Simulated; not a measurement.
Reactions of CH5FOSSi, SMILES `CS[SiH](O)F`.

Program: an electronic-structure code. Geometries: PBE0-D4/def2-TZVP. ΔE: electronic, gas phase. CCSD(T)/CBS adds triple-zeta CCSD(T) − MP2 to the extrapolated MP2 energy (def2 sets, frozen cores). This one scheme is used for every species, atoms too. Double bonds are as drawn, so ΔE can hold a change between cis and trans. Functionals use def2-TZVPP. Open shells (•) are unrestricted, without spin–orbit coupling. Spin–orbit coupling would lower the free atoms: a little for C, F, O, S, Si. Elements past krypton have def2 core potentials. Bonds to In, Mg are less sure, by a few kJ/mol each and by 10 to 20 or more in all where they break to atoms, as the def2 sets lack core-valence functions. One conformer a species, not always the lowest.

```csv
reaction,ωB97M-V (eV),PBE0-D4 (eV),CCSD(T)/CBS(def2) (eV)
`CS[SiH](O)F` + `N[SiH](O)Cl` → `O[Si@H](F)N[Si@H](O)Cl` + CH₃SH,-0.23,-0.17,-0.23
`CS[SiH](O)F` + `NC#C[SiH3]` → `CS[SiH](N)O` + `FC#C[SiH3]`,1.76,1.77,1.79
`CS[SiH](O)F` + `[F][In]([SH])[O][SiH3]` → `CS[SiH](O)S` + `[F][In]([F])[O][SiH3]`,1.45,1.40,1.44
`CS[SiH](O)F` → `OC[SiH](F)S`,1.67,1.62,1.73
`CS[SiH](O)F` + `CBO` → `CBO[SiH](O)F` + CH₃SH,-0.48,-0.38,-0.50
`CS[SiH](O)F` + `C[O][MgH]` → `CO[SiH](F)SC` + `[OH][MgH]`,-0.04,-0.01,-0.04
`CS[SiH](O)F` → `O[SiH](F)CS`,0.63,0.67,0.65
`CS[SiH](O)F` → `O[Si]F` + CH₃SH,1.98,2.19,2.12
`CS[SiH](O)F` + `[SiH3]/C=C/Cl` → `CS[SiH](F)[SiH3]` + `O/C=C\Cl`,1.83,1.59,1.86
`CS[SiH](O)F` → C• + F• + 5 H• + O• + S• + Si•,39.27,38.87,39.28
```

Largest T1 diagnostic: 0.017, for `[F][In]([F])[O][SiH3]`.

Wall-clock times of runs on species here (4 to 13 atoms): PBE0-D4/def2-TZVPP single point (21 runs), 0.35 to 8 s each on 2 to 4 threads, plus one NVIDIA H100 GPU for 2 of the runs; CCSD(T)/def2-TZVPP single point (21 runs), 0.95 s to 7.3 min each on 2 to 4 threads, plus one NVIDIA H100 GPU for 2 of the runs. They ran on various AMD EPYC, Arm Neoverse and Intel Xeon processors (where recorded). Some hosts and some GPUs were shared with other jobs. The program was a development build.
